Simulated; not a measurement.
Born–Oppenheimer molecular dynamics of C₂HFTe (5 atoms, charge 0, multiplicity 1). It starts at the highest image of a converged band, a first-order saddle point between two minima.

Method: RKS PBE0-D4/def2-SVP.

```yaml
ensemble: NVE (velocity Verlet)
time_step: 0.5 fs
steps_asked: 200
starting_velocities_drawn_for: 100 K
seed: 6968
```

Frames 2.5 fs apart, positions in Å, forces in eV/Å.

Velocities at 10.0 fs (Å/ps):

```
F -1.09 -1.58 -0.02
C 2.99 1.19 -1.35
C 0.39 3.44 3.06
Te -0.27 -0.20 -0.21
H 14.05 0.00 6.83
```

```xyz
5
Properties=species:S:1:pos:R:3:forces:R:3 time_fs=10.0 energy_less_start_eV=0.001 T=99
F 1.716 -1.028 1.219 -0.20 0.13 -0.24
C 0.745 -0.588 0.523 -0.14 -0.03 0.18
C -0.229 -0.123 -0.067 0.42 0.07 0.01
Te -1.862 0.538 -1.198 -0.12 0.02 -0.04
H -0.261 1.132 -0.488 0.04 -0.19 0.09
5
Properties=species:S:1:pos:R:3:forces:R:3 time_fs=12.5 energy_less_start_eV=-0.003 T=109
F 1.713 -1.031 1.219 -0.06 0.07 -0.15
C 0.752 -0.585 0.520 -0.24 -0.01 0.15
C -0.227 -0.114 -0.059 0.41 0.27 -0.09
Te -1.863 0.538 -1.199 -0.05 0.04 -0.01
H -0.226 1.124 -0.469 -0.07 -0.37 0.10
5
Properties=species:S:1:pos:R:3:forces:R:3 time_fs=15.0 energy_less_start_eV=-0.016 T=142
F 1.710 -1.035 1.218 0.06 0.01 -0.06
C 0.758 -0.582 0.518 -0.19 -0.07 0.19
C -0.223 -0.104 -0.052 0.26 0.36 -0.22
Te -1.864 0.537 -1.200 -0.10 0.01 -0.02
H -0.194 1.095 -0.443 -0.03 -0.31 0.11
5
Properties=species:S:1:pos:R:3:forces:R:3 time_fs=17.5 energy_less_start_eV=-0.026 T=168
F 1.707 -1.038 1.217 0.15 -0.05 0.01
C 0.763 -0.579 0.517 -0.10 -0.16 0.25
C -0.218 -0.092 -0.046 0.08 0.11 -0.23
Te -1.865 0.537 -1.200 -0.24 -0.07 -0.07
H -0.164 1.050 -0.411 0.10 0.16 0.04
5
Properties=species:S:1:pos:R:3:forces:R:3 time_fs=20.0 energy_less_start_eV=-0.011 T=129
F 1.704 -1.042 1.216 0.25 -0.10 0.09
C 0.767 -0.578 0.517 -0.09 -0.22 0.25
C -0.212 -0.080 -0.041 -0.07 -0.39 -0.14
Te -1.865 0.537 -1.201 -0.28 -0.11 -0.07
H -0.128 1.016 -0.377 0.18 0.83 -0.14
5
Properties=species:S:1:pos:R:3:forces:R:3 time_fs=22.5 energy_less_start_eV=-0.016 T=140
F 1.703 -1.046 1.215 0.38 -0.17 0.20
C 0.771 -0.577 0.518 -0.18 -0.20 0.18
C -0.206 -0.069 -0.037 -0.13 -0.19 -0.24
Te -1.866 0.536 -1.201 -0.12 -0.08 0.02
H -0.082 1.026 -0.351 0.04 0.65 -0.15
5
Properties=species:S:1:pos:R:3:forces:R:3 time_fs=25.0 energy_less_start_eV=-0.018 T=145
F 1.702 -1.050 1.215 0.49 -0.23 0.28
C 0.774 -0.578 0.520 -0.34 -0.10 0.05
C -0.201 -0.059 -0.034 0.01 0.60 -0.45
Te -1.867 0.535 -1.202 0.12 -0.01 0.13
H -0.035 1.072 -0.333 -0.28 -0.26 -0.02
5
Properties=species:S:1:pos:R:3:forces:R:3 time_fs=27.5 energy_less_start_eV=-0.001 T=103
F 1.703 -1.056 1.216 0.45 -0.21 0.26
C 0.775 -0.578 0.523 -0.47 0.00 -0.04
C -0.196 -0.046 -0.033 0.23 0.92 -0.45
Te -1.869 0.535 -1.202 0.24 0.03 0.19
H -0.003 1.105 -0.317 -0.45 -0.73 0.04
5
Properties=species:S:1:pos:R:3:forces:R:3 time_fs=30.0 energy_less_start_eV=-0.019 T=149
F 1.706 -1.062 1.217 0.22 -0.10 0.11
C 0.774 -0.579 0.525 -0.42 0.00 -0.01
C -0.190 -0.029 -0.035 0.35 0.44 -0.24
Te -1.869 0.534 -1.203 0.18 0.00 0.16
H 0.002 1.097 -0.299 -0.32 -0.34 -0.02
5
Properties=species:S:1:pos:R:3:forces:R:3 time_fs=32.5 energy_less_start_eV=-0.018 T=148
F 1.709 -1.068 1.219 -0.12 0.06 -0.13
C 0.771 -0.580 0.527 -0.22 -0.07 0.12
C -0.182 -0.010 -0.037 0.30 -0.66 0.08
Te -1.870 0.534 -1.203 0.06 -0.06 0.11
H -0.010 1.073 -0.282 -0.01 0.72 -0.18
5
Properties=species:S:1:pos:R:3:forces:R:3 time_fs=35.0 energy_less_start_eV=-0.018 T=147
F 1.712 -1.074 1.221 -0.40 0.19 -0.32
C 0.767 -0.582 0.530 0.04 -0.12 0.27
C -0.173 0.006 -0.040 0.27 -0.89 0.14
Te -1.871 0.533 -1.204 0.05 -0.06 0.10
H -0.025 1.089 -0.276 0.04 0.88 -0.19
5
Properties=species:S:1:pos:R:3:forces:R:3 time_fs=37.5 energy_less_start_eV=-0.036 T=192
F 1.713 -1.079 1.221 -0.51 0.24 -0.40
C 0.763 -0.584 0.534 0.20 -0.09 0.34
C -0.162 0.018 -0.041 0.29 0.04 -0.09
Te -1.872 0.532 -1.204 0.20 0.01 0.17
H -0.039 1.149 -0.280 -0.18 -0.20 -0.02
```

Of the whole run (100 fs, mean temperature of the second half 114 K): The conserved energy stayed within 0.034 meV per atom of its start (net change 0.02 meV per atom), so the integration is sound. A run of 0.1 ps of so small a system gives no equilibrium averages. The orbitals stay closed-shell, which can raise the energy where a bond breaks towards radicals; this wasn't checked here.

Time of the run: 9.3 min on 1 thread of Arm Neoverse V1, on a shared host, peak memory 0.28 GiB.
